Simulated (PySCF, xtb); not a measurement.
C2H8FNSi2, SMILES F[C@H]([SiH3])/N=C\[SiH3].

GFN2-xTB run with xtb at its own geometry gives an orbital gap of 2.81 eV and a dipole moment of 1.43 D.

Geometry: B3LYP-D3(BJ)/def2-SVP. The structure was generated by enumeration; whether it is a known compound was not checked. Other conformers were not sampled.

Problem. What does M06-2X/def2-TZVP run with PySCF give? (The exact figures need the calculation; the answer reports its results.)

Solution. gap 8.44 eV (levels -8.81 and -0.36 eV), dipole 0.67 D.
